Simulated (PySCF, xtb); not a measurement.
C₆H₅O, multiplicity 2. Atoms are numbered in the order given.

```xyz
12

O      0.0264    -2.2846     0.0000
C     -0.0045    -0.9250     0.0000
C     -1.2753    -0.2952     0.0000
C     -1.2770     1.0843     0.0000
C     -0.1715     1.9195     0.0000
C      1.0808     1.2674     0.0000
C      1.1646    -0.1332     0.0000
H      0.9584    -2.5724     0.0000
H     -2.1859    -0.9140     0.0000
H     -0.2439     3.0174     0.0000
H      2.0070     1.8645     0.0000
H      2.1511    -0.6252     0.0000
```
Charge 0, spin multiplicity 2.

Coordinates come from a PBE-D3(BJ)/def2-SVP optimisation. The isomer is the one that the SMILES or the coordinates give; other isomers of the formula were not compared. One conformer was computed; it need not be the lowest.

Calculation: C-PCM-PBE0/def2-SVP run with PySCF.

The values are the electrostatic part of the solvation free energy, E(continuum) − E(gas) at the gas-phase geometry, in a cavity of scaled van der Waals radii (PySCF's table); cavitation and dispersion terms are not included. The dipole moment in vacuum is 2.20 D.

```tsv
solvent	ε	ΔG(elec) (kcal/mol)	dipole (D)
water	78.36	-6.4	3.06
ethylethanoate	5.99	-5.3	2.88
tetrahydrofuran	7.43	-5.5	2.92
```

For comparison, GFN2-xTB/ALPB(water) (xtb, at the GFN2-xTB geometry, all terms of that model) gives -4.7 kcal/mol.
